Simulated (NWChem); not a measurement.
|  | SMILES | formula | geometry optimised at |
|---|---|---|---|
| A | C1([SiH2]C(O1)=C)=O | C3H4O2Si | PBE0/def2-SVP |
| B | F[SiH] | SiHF, singlet | PBE-D3(BJ)/def2-SVP |
| C | C1OC(=C1)[SiH3] | C3H6OSi | B3LYP/6-31G* (spherical d) |
| D | B(I)(OC)I | CH3BI2O | PBE0/def2-SVP |

Q: Rank by dipole moment, lowest first, as NWChem gives it at PBE/def2-SVP; def2 core potentials past Kr. Flexible species stand in one conformer each, which need not be the lowest.

A: B (0.88 D), C (1.38 D), D (2.62 D), A (3.29 D)
